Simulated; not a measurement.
Es3+, 96 electrons, occupied as [Rn] 5f9.75 7s0.25 (fractional occupations, a model configuration). Method: Dirac Kohn-Sham, RPBE, spin-unpolarised, spherical densities, point nucleus; open shells are shared between the two j in proportion to 2j + 1; computed with a radial shooting solver on a logarithmic mesh with Libxc functionals.

Radial electron density D(r) = 4 pi r^2 rho(r):

```
   r/bohr * D(r) (the largest magnitude, 193, reaches the edge; | marks zero)
 0.001101 |          *
 0.001505 |               *
 0.002056 |                     *
 0.002808 |                            *
 0.003836 |                                    *
 0.005241 |                                          *
  0.00716 |                                             *
 0.009782 |                                            *
  0.01336 |                                        *
  0.01826 |                                       *
  0.02494 |                                              *
  0.03407 |                                                      *
  0.04655 |                                                    *
   0.0636 |                                            *
  0.08688 |                                                  *
   0.1187 |                                                    *
   0.1622 |                                     *
   0.2215 |                                     *
   0.3026 |                                    *
   0.4102 |                   *
   0.5603 |             *
   0.7655 |          *
    1.046 |      *
    1.429 |   *
    1.952 |*
    2.667 *
    3.643 *
    4.977 *
    6.799 *
```

D(r) has 4 maxima, at r = 0.00757, 0.0378, 0.106, 0.258 bohr, and minima at 0.0162, 0.0662, 0.186 bohr, inside which lie 2.11, 10.77, 30.19 electrons.

The run behind this took 0.22 s on one thread of Arm Neoverse V2. The host was shared with other jobs, which can slow a run.
